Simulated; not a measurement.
Species: the thorium ion Th4+. Configuration: [Xe] 4f14 5d9.75 6s2 6p6 5f0.25 (fractional occupations, a model configuration). All-electron calculation, scalar-relativistic Kohn-Sham, SCAN, spin-polarised, spherical densities, finite nucleus; open shells are filled with parallel spins first (spin-orbit coupling, left out, can overturn this in heavy ions); meta-GGA in the generalised Kohn-Sham scheme; Fermi nuclear charge, rms radius 5.7848 fm. Program: a radial shooting solver on a logarithmic mesh with Libxc functionals.

X-ray form factor f0, the Fourier transform of the density (f0(0) = 86):

sin(theta)/lambda (1/angstrom)  f0 (electrons)
0.05                                    85.139
0.1                                     82.727
0.15                                    79.210
0.2                                     75.130
0.25                                    70.955
0.3                                     66.985
0.4                                     60.042
0.5                                     54.234
0.6                                     49.172
0.8                                     40.766
1                                       34.354
1.25                                    28.206
1.5                                     23.379
2                                       17.045

Cost: the run behind this needed 0.33 s of wall time on one thread (processor not recorded).
